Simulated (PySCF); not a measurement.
**Spinor energies of Ra⁶⁸⁺ (radium, charge +68)**

Start: [Ar] 3d2; 3d3/2 filled at m_j = +1/2, +3/2. Calculated with PySCF 2.14 in an even-tempered Gaussian basis (15 s from 24 bohr⁻², ratio 2.8; 13 p from 31 bohr⁻², ratio 2.8; 8 d from 31 bohr⁻², ratio 2.8; 3 f from 97 bohr⁻², ratio 3): generalised Hartree-Fock with the X2C-1e Hamiltonian and a Gaussian nucleus; one run each with spin-orbit coupling (SO) switched off, then screened by Boettger's factors.

```csv
spinor shell,electrons,"ε, spin-free (eV)","ε, screened SO (eV)",weight of nominal j (screened SO),"rms radius, screened SO (bohr)"
1s1/2,2,-109972.5,-109909.1,1.000,0.0163
2s1/2,2,-24648.5,-24626.0,1.000,0.0656
2p1/2,2,-21647.9,-23933.0,1.000,0.0551
2p3/2,4,-21647.9,-20798.2,1.000,0.0638
3s1/2,2,-9517.1,-9510.0,1.000,0.162
3p1/2,2,-8637.0,-9238.0,1.000,0.153
3d3/2,2,-7991.4,-8087.6,1.000,0.143
```

Task: Where does 3p3/2 lie, and what is the 3p spin-orbit splitting (screened SO)?

Result: At -8407.0 eV, 831.05 eV above 3p1/2.

```csv
quantity,spin-free,screened SO
E (hartree),-19771.36082,-19838.04241
M_J,2,2
⟨J²⟩,8.000,6.003
⟨L²⟩,12.000,10.099
⟨S²⟩,2.000,1.590
```

Each row is a mean over spinors that exchange with the open shell spreads, by up to 43.018 eV (3p1/2).

Breit and QED terms are absent; they matter most for the inner s and p1/2 levels.

Densities and radii are taken from the X2C orbitals without a picture-change correction, which distorts them close to the nucleus.

Without spin-orbit coupling the j labels of p, d and f shells carry no meaning; the spin-free column gives the mean over the occupied spinors of each nl shell, and its ⟨J²⟩ belongs to a mixture of degenerate components.

Cost: of two timed runs behind this, the shorter needed 5.3 s of wall time and the longer 13 s, on one thread of Arm Neoverse V1. The hosts were shared, so the times are rough. Work shared with other runs, such as the integrals, isn't counted.
